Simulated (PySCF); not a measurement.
# Inner-shell spinors of the heavy atoms in `[CH3][Mo]([CH3])([CH3])#[N]`, C$_{3}$H$_{9}$MoN

Geometry:
```json
{"atom": "Mo1", "x (Å)": "0.010", "y (Å)": "0.004", "z (Å)": "0.317"}
{"atom": "N2", "x (Å)": "0.034", "y (Å)": "0.008", "z (Å)": "1.940"}
{"atom": "C3", "x (Å)": "2.053", "y (Å)": "-0.012", "z (Å)": "-0.164"}
{"atom": "H4", "x (Å)": "2.583", "y (Å)": "0.820", "z (Å)": "0.329"}
{"atom": "H5", "x (Å)": "2.191", "y (Å)": "0.051", "z (Å)": "-1.257"}
{"atom": "H6", "x (Å)": "2.492", "y (Å)": "-0.954", "z (Å)": "0.209"}
{"atom": "C7", "x (Å)": "-1.027", "y (Å)": "1.775", "z (Å)": "-0.120"}
{"atom": "H8", "x (Å)": "-2.040", "y (Å)": "1.728", "z (Å)": "0.314"}
{"atom": "H9", "x (Å)": "-1.098", "y (Å)": "1.919", "z (Å)": "-1.213"}
{"atom": "H10", "x (Å)": "-0.513", "y (Å)": "2.638", "z (Å)": "0.335"}
{"atom": "C11", "x (Å)": "-1.029", "y (Å)": "-1.767", "z (Å)": "-0.112"}
{"atom": "H12", "x (Å)": "-2.046", "y (Å)": "-1.699", "z (Å)": "0.312"}
{"atom": "H13", "x (Å)": "-0.534", "y (Å)": "-2.634", "z (Å)": "0.357"}
{"atom": "H14", "x (Å)": "-1.094", "y (Å)": "-1.919", "z (Å)": "-1.204"}
```

[PySCF 2.14.0: core levels; PBE0/pcSseg-1 (x2c-TZVPall-2c with s functions decontracted on Mo), gas phase, Gaussian nuclear model, PBE0-D3(BJ)/def2-SVP geometry]

Spinor energies are not binding energies: they lack relaxation and carry the functional's self-interaction error, while the splittings of deep shells compare well with spectra.

List the spinor energies −ε of Mo1 between 25 eV and 9 keV with their spin–orbit splittings (spin–orbit X2C-1e with SNSO screening).

Results:


```csv
shell,−ε (eV),splitting (eV)
2s,2828.0,
2p1/2,2599.4,106.36
2p3/2,2493.0,
3s,491.5,
3p1/2,404.2,17.76
3p3/2,386.4,
3d3/2,232.28,3.29
3d5/2,229.00,
4s,70.32,
4p1/2,44.97,2.56
4p3/2,42.41,
```

Time and hardware: the PySCF run behind this (14 atoms in its input) took 4 min (wall time) on one thread of Arm Neoverse V1, with a peak memory of 1.3 GiB. The host was shared with other jobs.
